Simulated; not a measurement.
Reactions of CH8OSiSn, SMILES `[OH][SnH2][CH2][SiH3]`.

Program: an electronic-structure code. Geometries: PBE0-D4/def2-TZVP. ΔE: electronic, gas phase. CCSD(T)/CBS is the MP2 limit (def2-TZVPP, def2-QZVPP) plus CCSD(T) − MP2 in def2-TZVPP, frozen cores. This one scheme is used for every species. DFT in def2-TZVPP. Elements past krypton have def2 core potentials. For Ge, In, Sn outer-core shells are correlated without core-valence functions, which leaves a few kJ/mol of doubt a bond. Scalar relativity is left out up to krypton. Each species was taken in one conformer, which may not be the lowest.

```json
{"reaction": "`[OH][SnH2][CH2][SiH3]` + `S[Si]Cl` → `[SiH3][CH2][SnH2][SH]` + `O[Si]Cl`", "CCSD(T)/CBS(def2) (kJ/mol)": "-85"}
{"reaction": "`[OH][SnH2][CH2][SiH3]` + `BCS` → `BCSC[SiH3]` + `[OH][SnH3]`", "CCSD(T)/CBS(def2) (kJ/mol)": "47"}
{"reaction": "`[OH][SnH2][CH2][SiH3]` + `[CH3][AlH][O][SiH2]O` → `[CH3][AlH][O][SiH2][SiH3]` + `O[CH2][SnH2][OH]`", "CCSD(T)/CBS(def2) (kJ/mol)": "241"}
{"reaction": "`[OH][SnH2][CH2][SiH3]` + `[CH3][InH][O][SiH3]` → `[OH][SnH2][O][SiH3]` + `[CH3][InH][CH2][SiH3]`", "CCSD(T)/CBS(def2) (kJ/mol)": "22"}
{"reaction": "`[OH][SnH2][CH2][SiH3]` + `[F][GeH2][AlH2]` → `[OH][SnH2][AlH2]` + `[F][GeH2][CH2][SiH3]`", "CCSD(T)/CBS(def2) (kJ/mol)": "-24"}
{"reaction": "`[OH][SnH2][CH2][SiH3]` + H₂O → `[OH][SnH2][OH]` + `C[SiH3]`", "CCSD(T)/CBS(def2) (kJ/mol)": "?"}
{"reaction": "`[OH][SnH2][CH2][SiH3]` + HCl → `[OH][SnH2][Cl]` + `C[SiH3]`", "CCSD(T)/CBS(def2) (kJ/mol)": "?"}
{"reaction": "`[OH][SnH2][CH2][SiH3]` + `C=C([SiH3])NC` → `C[NH][SnH2][OH]` + `C=C([SiH3])C[SiH3]`", "CCSD(T)/CBS(def2) (kJ/mol)": "-8"}
{"reaction": "`[OH][SnH2][CH2][SiH3]` + `C[O][Al]([NH2])[SiH3]` → `C[O][SnH2][OH]` + `[NH2][Al]([SiH3])[CH2][SiH3]`", "CCSD(T)/CBS(def2) (kJ/mol)": "?"}
{"reaction": "`[OH][SnH2][CH2][SiH3]` + `CNC(N)O` → `CNC(N)[SiH3]` + `O[CH2][SnH2][OH]`", "CCSD(T)/CBS(def2) (kJ/mol)": "111"}
```

Task: Fill in the missing values. (Estimate.)

Result: the program gave: `[OH][SnH2][CH2][SiH3]` + H₂O → `[OH][SnH2][OH]` + `C[SiH3]`: -32.1 kJ/mol; `[OH][SnH2][CH2][SiH3]` + HCl → `[OH][SnH2][Cl]` + `C[SiH3]`: -102.4 kJ/mol; `[OH][SnH2][CH2][SiH3]` + `C[O][Al]([NH2])[SiH3]` → `C[O][SnH2][OH]` + `[NH2][Al]([SiH3])[CH2][SiH3]`: +92.0 kJ/mol.

Largest T1 diagnostic: 0.014, for `S[Si]Cl`.

Wall-clock times of runs on species here (2 to 15 atoms): PBE0-D4/def2-TZVPP single point (29 runs), 0.2 to 6.5 s each on 2 to 4 threads, plus one NVIDIA H100 GPU for one of the runs; MP2/def2-QZVPP single point (23 runs), 3.8 to 46 s each on 2 to 4 threads, plus one NVIDIA H100 GPU for 3 of the runs; PBE0-D4/def2-TZVP relaxation (29 runs), 0.65 s to 2.5 min each on 2 to 4 threads, plus one NVIDIA H100 GPU for 3 of the runs; CCSD(T)/def2-TZVPP single point (29 runs), 0.25 s to 18 min each on 2 to 4 threads, plus one NVIDIA H100 GPU for 3 of the runs. They ran on various AMD EPYC, Arm Neoverse and Intel Xeon processors (where recorded). Some hosts and some GPUs were shared, so the times are rough. The program was a development build.
